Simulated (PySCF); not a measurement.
Bonds: W1-N2, W1-C13, W1-C15, W1-C17, W1-C19, W1-C21, N2-C3, N2-C7, C3-C4, C4-C5, C5-C6, C6-C7, C13-O14, C15-O16, C17-O18, C19-O20, C21-O22. C3 carries H8; C4 carries H9; C5 carries H10; C6 carries H11; C7 carries H12.

Geometry: PBE0-D3(BJ)/def2-SVP; GIAO absolute shieldings from PySCF 2.14.0 with density-fitted response routines, gas phase, scalar relativity only through the core potential, averaged over equivalent atoms.

At PBE0/pcSseg-1 (def2-TZVP on W) (337 basis functions):
```
          atoms  σ (ppm)
             N2    -32.7
            C13    -38.2
C15/C17/C19/C21    -27.9
          C3/C7     23.6
             C5     41.6
          C4/C6     54.8
         H8/H12    22.42
            H10    23.51
         H9/H11    24.02
            O14    -89.4
O16/O18/O20/O22    -70.9
```

Question: Predict the values at KT2/pcSseg-1 (def2-TZVP on W) on the same geometry.

Answer: 
```csv
atoms,σ at KT2/pcSseg-1 (def2-TZVP on W),change
N2,-15.5,+17.2
C13,-16.8,+21.4
C15/C17/C19/C21,-6.2,+21.7
C3/C7,33.8,+10.2
C5,53.1,+11.5
C4/C6,63.5,+8.7
H8/H12,22.61,+0.19
H10,23.85,+0.34
H9/H11,24.33,+0.31
O14,-77.1,+12.3
O16/O18/O20/O22,-52.8,+18.1
```

The largest change is at C15/C17/C19/C21 (carbon bonded to O, W). Cost: 337 basis functions. The order of the carbon signals is the same at both levels.

W is described by an effective core potential, so it has no shielding of its own here; spin–orbit effects on the atoms bonded to it, which can be large, are absent, and the values of these neighbours are rough.

Wall time of the runs with 22 atoms in the input: KT2/pcSseg-1 W:def2-TZVP NMR shielding, 71 s; PBE0/pcSseg-1 W:def2-TZVP NMR shielding, 87 s. They ran on 2 threads of Intel Xeon 6975P-C. The times give a sense of scale, and aren't a controlled comparison. The hosts were shared with other jobs, which can slow a run.
